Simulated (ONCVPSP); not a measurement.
uranium (U): ONCV pseudisation with PBE, scalar-relativistic reference atom.

uranium, optimised norm-conserving Vanderbilt (ONCV), made with ONCVPSP 4.0.1 (PBE, scalar-relativistic). Core [Rn], reference 5f3 6d1 (charge +2). Waves: s scattering state at 0.41 Ha: rc 4.35 bohr, ncon 4, nbas 7, qcut 1.6 1/bohr, 2 projectors, debl 3.3 Ha; p scattering state at 0.03 Ha: rc 3.65 bohr, ncon 3, nbas 6, qcut 2.3 1/bohr, 2 projectors, debl 1 Ha; 6d: rc 4.00 bohr, ncon 4, nbas 9, qcut 3.9 1/bohr, 2 projectors, debl 3.4 Ha; 5f: rc 1.55 bohr, ncon 4, nbas 9, qcut 12 1/bohr, local. Local part: the f channel. Core correction: Teter function, fcfact 5.25, rcfact 1.65.

In the s channel the program set the typed energies aside and used -0.548, 2.752 Ha. In the p channel the program set the typed energies aside and used 0.050, 1.050 Ha.

Poles of the logarithmic derivatives, all-electron (AE) and pseudo (PS). s: poles at -0.3, 1.2, 3.5 (AE) and -0.3, 1.7, 3.2, 4.7 (PS) Ha. p: poles at -1.3, 0.5, 3.2 (AE) and 0.5, 2.8 (PS) Ha. d: poles at -0.4, 1.0, 3.3 (AE) and -0.4, 1.0, 3.3 (PS) Ha. f: poles at 0.6 (AE) and 0.7 (PS) Ha. Test radii: s 4.42, p 3.70, d 4.07, f 1.57 bohr.

- Cutoffs needed: 49 Ha and 56 Ha (the cutoffs (Ha) at which the residual kinetic energy of the hardest occupied pseudo-wave falls to 1 and 0.1 mHa per electron)
- Ghost test: ghosts flagged at negative energy: s at -270.5 eV, p at -231.7 eV (a further GHOST(-) flag falls on a real empty level of the atom); GHOST(+) flagged for p at 4.6 eV, d at 76.4 eV; a true bound ghost makes a file unfit for plane-wave use
- Configuration tests: 1 of 4 tests not solved or not reliable
- rms error of d²Exc/dni dnj: 26.84 mHa without and 20.33 mHa with the model core

The ONCVPSP run behind this took 9 s of wall time on one thread (processor not recorded).
